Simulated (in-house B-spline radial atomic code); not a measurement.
Ionising U VI (U5+) with different functionals

Computed with a radial B-spline atomic code at the basis-set limit: scalar-relativistic (spin-free X2C) Hamiltonian, Fermi nucleus of rms radius 5.8571 fm, spin-polarised at highest spin, spherical fractional occupations for the functionals, and exact exchange of hybrids averaged over the configuration. The ionisation energy is the difference of two self-consistent energies, [Rn] 5f1 → [Xe] 4f14 5d10 6s2 6p6, without Breit or QED terms; ε is the level of the shell that loses the electron (its least bound occupied spin orbital). There is no spin-orbit coupling in this Hamiltonian.

```csv
method,rung,ΔSCF (eV),-ε(5f) (eV)
PBE0,global hybrid,63.08,57.41
B3LYP,global hybrid,63.08,56.93
TPSSh,global hybrid,?,?
BHandHLYP,global hybrid,62.51,59.18
r2SCAN0,global hybrid,?,?
B97-1,global hybrid,63.11,57.05
HSE06,range-separated hybrid,63.02,56.93
wB97X,range-separated hybrid,62.92,59.89
CAM-B3LYP,range-separated hybrid,62.99,58.81
LC-wPBE,range-separated hybrid,63.17,60.33
```

Question: What does TPSSh give?

Answer: ΔSCF 63.03 eV, and -ε(5f) = 55.97 eV.

Question: What does r2SCAN0 give?

Answer: ΔSCF 62.70 eV, and -ε(5f) = 57.09 eV.

Question: Among the functionals, which spreads more, the ΔSCF values or the orbital energies?

Answer: The orbital energies: ΔSCF values span about 0.66 eV and the orbital energies 4.35 eV; here energy differences depend much less on the functional than eigenvalues do.

Question: How do they compare with the NIST value?

Answer: NIST lists 62 eV ± 1.6 (semi-empirical, ground level to ground level). Errors run from +0.51 to +1.17 eV; all lie within about twice that uncertainty, so the table can't rank the methods.

Time and hardware: 10 timed runs behind this took 1 to 6.7 s of wall time each (median 1.4 s), on one thread (processor not recorded).
